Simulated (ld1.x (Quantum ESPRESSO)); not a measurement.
## Building the PAW potential for promethium (Pm) (LDA (PZ), fully relativistic).

promethium (Pm), PAW, made with ld1.x (Quantum ESPRESSO) 7.5 (LDA (PZ), fully relativistic). Core [Kr] 4d10, reference 4f5 5s2 5p6 5d0 6s1.5 6p0.5. Waves: 5s (bound): rcut 1.85, rcutus 2.35 bohr; 6s (bound): rcut 1.85, rcutus 2.35 bohr; 5p (bound): rcut 2.20, rcutus 2.50 bohr; 6p (bound): rcut 2.20, rcutus 2.50 bohr; 5d (bound, empty): rcut 3.05, rcutus 3.75 bohr; 5d channel at 0.25 Ry: rcut 3.05, rcutus 3.75 bohr; 4f (bound): rcut 1.35, rcutus 1.85 bohr; 4f channel at 0.65 Ry: rcut 1.35, rcutus 1.85 bohr. Local part: all-electron potential smoothed inside 1.40 bohr (lloc = -1). Core correction: Bessel-smoothed model core, default radius (core density twice the valence density). Augmentation charge: BESSEL, radius 1.45 bohr.

Open shells are filled in proportion to 2j + 1 (rel_dist='average').

All-electron outer shells of the reference configuration (LDA (PZ), scalar-relativistic, ld1.x):

```tsv
shell	level (eV)	outermost node (bohr)	outermost maximum (bohr)
4p	-236.80	0.31	0.58
4d	-123.27	0.29	0.60
5s	-42.64	0.70	1.29
5p	-23.40	0.75	1.46
6s	-4.06	1.73	3.63
4f	-2.98	–	0.64
5d	-2.45	0.86	2.20
6p	-1.58	2.09	4.96
```

Task: Does this generation succeed?

Result: No. ld1.x (Quantum ESPRESSO) 7.5 stopped with "compute_chi: n is too large": near the origin the numerical χ = (ε − T − V_loc)φ did not join its small-r series within 0.05 bohr.

Run time: the run behind this lasted 0.92 s of wall time on one thread (processor not recorded).
